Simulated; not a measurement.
Program: an electronic-structure code. Geometries: PBE0-D4/def2-TZVP. ΔE: electronic, gas phase. CCSD(T)/CBS is the MP2 limit (def2-TZVPP, def2-QZVPP) plus CCSD(T) − MP2 in def2-TZVPP, frozen cores. Each species was taken in one conformer, which may not be the lowest.

Consider the redistribution: `CC[SiH]([SiH3])Cl` + `CB(F)O[SiH3]` → `CC[SiH](F)[SiH3]` + `CB(Cl)O[SiH3]`.

```tsv
species	CCSD(T)/CBS(def2) energy (Eh)
`CC[SiH]([SiH3])Cl`	-1119.51336
`CB(F)O[SiH3]`	-530.66692
`CC[SiH](F)[SiH3]`	-759.53732
`CB(Cl)O[SiH3]`	-890.63314
```

(1) Work out ΔE.

Largest T1 diagnostic among the species: 0.012.

Answers

(1) ΔE = (-759.53732) + (-890.63314) − (-1119.51336) − (-530.66692) = 0.00982 Eh = +25.8 kJ/mol.

In def2-TZVPP, CCSD(T) changes the Hartree–Fock value by −6.2 kJ/mol (the triples alone add −1.0 kJ/mol) and MP2 changes it by −6.9 kJ/mol.

Wall-clock times of runs on species here: CCSD(T)/def2-TZVPP single point (4 runs), 8.5 s to 8 min each. They ran on 2 to 4 threads of various AMD EPYC, Arm Neoverse and Intel Xeon processors (where recorded), plus one NVIDIA H100 GPU for one of the runs. Some shared hosts and GPUs; development build.
